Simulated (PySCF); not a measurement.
## Related systems: BN-doped PAH

All values: TDDFT PBE0/def2-SVP, gas phase, PySCF SCF with an in-house response code, fitting set def2-universal-JFIT up to Ne and JKFIT beyond, grid level 1 (kernel 0), vertical, one conformer each, geometries GFN2-xTB; core orbitals frozen in the response, virtual orbitals above 1.5 Eh left out. The lowest 6 singlets were sought, and the brightest is taken among them. The runs took 1 to 2 CPU minutes each on shared server CPUs.

Some members have small gaps, where a closed-shell solution may not be the ground state. The basis has no diffuse functions, so the polarisability comes out too low.

```json
{"system": "B1c2cccc3cc4c5ccc6ccc7cn1c(c23)c4c7c65", "formula": "C20H10BN", "HOMO-LUMO gap / eV": "2.32", "S1 / eV": "1.57", "HOMO / eV": "-5.26", "polarisability / bohr³": "267", "f(S1)": "0.016"}
{"system": "c1cc2cc3cc4ccc5ccc6c7cc(c1)c2c3c7c4c56", "formula": "C22H10", "HOMO-LUMO gap / eV": "2.03", "S1 / eV": "1.35", "HOMO / eV": "-5.55", "polarisability / bohr³": "290", "f(S1)": "0.019"}
{"system": "C1=Cc2c3c4c5c2cc2cccc6cc(c5c62)=CB4OC=C13", "formula": "C20H9BO", "HOMO-LUMO gap / eV": "1.46", "S1 / eV": "0.94", "HOMO / eV": "-5.15", "polarisability / bohr³": "288", "f(S1)": "0.033"}
{"system": "C1=CC2=CC=c3c2c2c4c3cc3cccc5cc(c4c53)NB12", "formula": "C20H10BN", "HOMO-LUMO gap / eV": "2.34", "S1 / eV": "1.42", "HOMO / eV": "-5.62", "polarisability / bohr³": "258", "f(S1)": "0.007"}
```

Hardware for the timed run behind this: one thread of Arm Neoverse V1. The host was shared with other jobs.
